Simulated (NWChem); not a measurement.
Molecule: BNH3F3; SMILES of its parts FB(F)F.N

```xyz
8

B      0.0000     0.0000    -0.2327
F     -0.2829     1.3024    -0.5459
F     -0.9865    -0.8962    -0.5459
F      1.2694    -0.4062    -0.5459
N      0.0000     0.0000     1.4828
H      0.2428    -0.9243     1.8409
H     -0.9219     0.2519     1.8409
H      0.6791     0.6724     1.8409
```
Atoms are numbered in this order, from 1.

Results from NWChem. The geometry was optimised at B3LYP/6-31G* (spherical d).

Question: Estimate the computed values for Hartree-Fock/cc-pVTZ. Quantities: highest occupied level (eV); orbital gap (eV); dipole (D).

Answer: The highest occupied level (eV) comes out as -14.99 and the orbital gap (eV) comes out as 17.61. The dipole (D) is 6.14.
